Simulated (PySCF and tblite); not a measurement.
The numbers below are computed, except where a source is named.
C6H6O2, numbered as in [CH3:1][C:2](=[O:3])[c:4]1[cH:5][cH:6][o:7][cH:8]1.

The ensemble was built from 90 distance-geometry starts (ETKDG and KDG, MMFF94s, GFN2-xTB) and rests on PBE0-D3(BJ)/def2-SVP geometries. Energies: PBE0-D3(BJ)/def2-TZVP (IEF-PCM, chloroform), with GFN2-xTB thermal terms (modes under about 100 cm⁻¹ blended into free rotors). Symmetry numbers and mirror images are counted. Conformers within 3 kcal/mol (GFN2-xTB free energy) were kept, 7 at most. Couplings: B3LYP/pcSseg-1 with pcJ-1 on H (gas phase; spin-dipole term only for pairs with B, N, F, Si or P). Couplings are for ¹H. Codes: tblite and PySCF.

Torsions listed: O3–C2–C4–C5.

| conformer | shape | weight % |
| --- | --- | --- |
| 1 | 0° | 76.8 |
| 2 | 180° | 23.2 |

Problem. Give the couplings in each conformer and the averages at 298.15 K (pairs that fast motion interchanges averaged).

Solution. 
```tsv
coupling	pairs	1	2	average (Hz)
²J(H1,H1)	3	-15.7	-15.7	-15.7
³J(H5,H6)	1	2.2	2.3	2.2
⁴J(H6,H8)	1	1.1	1.4	1.1
```

Only couplings over up to 4 bonds are listed; longer-range ones, if any, are left out.

Cost: the calculation behind this (14 atoms in its input) took 3.3 min on one thread of AMD EPYC 7B13. The host was shared, so the time is rough.
